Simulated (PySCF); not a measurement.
# `FC(F)I`, CHF$_{2}$I: shieldings with and without spin–orbit coupling

Atoms are numbered as in `[F:1][CH:2]([F:3])[I:4]`; H(Xn) means a hydrogen on atom n.

Method: GIAO shieldings at PBE/pcSseg-1 (x2c-TZVPall-2c with s functions decontracted on I), gas phase, Gaussian nuclear model, PBE0-D3(BJ)/def2-SVP geometry; PySCF integrals, density fitting.

Equivalent atoms are averaged.

Isotropic shieldings, spin-free X2C:
```tsv
atoms	σ (ppm)
I4	2886
F1/F3	215.6
C2	41.1
H(C2)	22.91
```

Question: What does spin–orbit coupling add to each value?

Answer: 
| atoms | place against the nearest atom past Zn | spin change | σ, full (ppm) |
| --- | --- | --- | --- |
| I4 | itself | +1354 | 4240 |
| F1/F3 | 2 bonds away | +3.8 | 219.4 |
| C2 | bonded | +45.1 | 86.2 |
| H(C2) | 2 bonds away | +0.21 | 23.12 |

Spin change: spin–orbit X2C less spin-free X2C; at a heavy nucleus it also holds the spin-dependent field terms, which shield all compounds of the element alike (a few ppm at F already). Among H and C the largest spin change is at C2 (bonded): shielded by 45.1 ppm, so its chemical shift falls against a spin-free estimate.

Question: How much does spin–orbit coupling lower the total energy, and what happens to the HOMO–LUMO gap?

Answer: With screened-nuclear spin–orbit coupling the energy falls by 33.3 eV, nearly all of it in the cores of the heavy atoms; the gap goes from 4.41 to 4.13 eV.

Of two timed runs behind this (inputs of 5 atoms), the shorter took 14 s of wall time and the longer 45 s, on one thread of Arm Neoverse N1. The hosts were shared with other jobs, which can slow a run.
